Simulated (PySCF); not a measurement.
These are PBE-D3(BJ)/def2-TZVP // ωB97X-D3(BJ)/def2-TZVP (PySCF) values and carry that method's errors. All species are isolated molecules in the gas phase. Excitations are Tamm–Dancoff values on a coarser integration grid. The basis has no diffuse functions, so Rydberg states are missing or too high.

Reference species (SMILES): `[SiH3]C#C` (neutral, multiplicity 1).

```
Property                  Result
----------------------  --------
S1 oscillator strength     0.000
HOMO–LUMO gap            6.09 eV
HOMO                    -7.11 eV
S1 excitation (TDA)      6.09 eV
```

Changed species: `C=C=[SiH2]`.

Task: Predict the effect on the S1 oscillator strength, HOMO–LUMO gap, HOMO and S1 excitation (TDA).

Result: the S1 oscillator strength hardly moves; the HOMO–LUMO gap falls by 2.63 eV, to 3.46 eV; the HOMO increases by 1.77 eV, to -5.34 eV; the S1 excitation (TDA) drops by 2.38 eV, to 3.71 eV.
